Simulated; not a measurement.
Input:
A basis named .json is the Basis Set Exchange file of that set.

Input:
```yaml
crystal:
  periodic: [false, false, false]
  atoms:
    - {symbol: Ir, position_ang: [-0.00000000, -0.00000000, -0.11859591]}
    - {symbol: C, position_ang: [0.00000000, 0.00000000, 1.52198079]}
basis:
  gaussian:
    orbitals: def2-QZVPP.json
    fitting: {mean_field: def2-universal-jkfit, correlation: def2-QZVPP-RIFIT.json}
magnetization: {spin_polarized: true, initial_magnetization: 1}
correlation: {method: mp2, electrons: outside_noble_gas}
```

Question: Which total energy does the run end on?

Answer: -141.69892 Eh (RI-MP2/def2-QZVPP). The basis has 145 functions.

The spin state was set by rule; other spins were not relaxed.

The reference is the lowest unrestricted Hartree-Fock solution found. Its unpaired electron is in a δ orbital (²Δ), whereas the ground state of IrC is ²Σ⁺.

The determinant is spin-contaminated: <S^2> is 1.40 against 0.75 for a pure state.
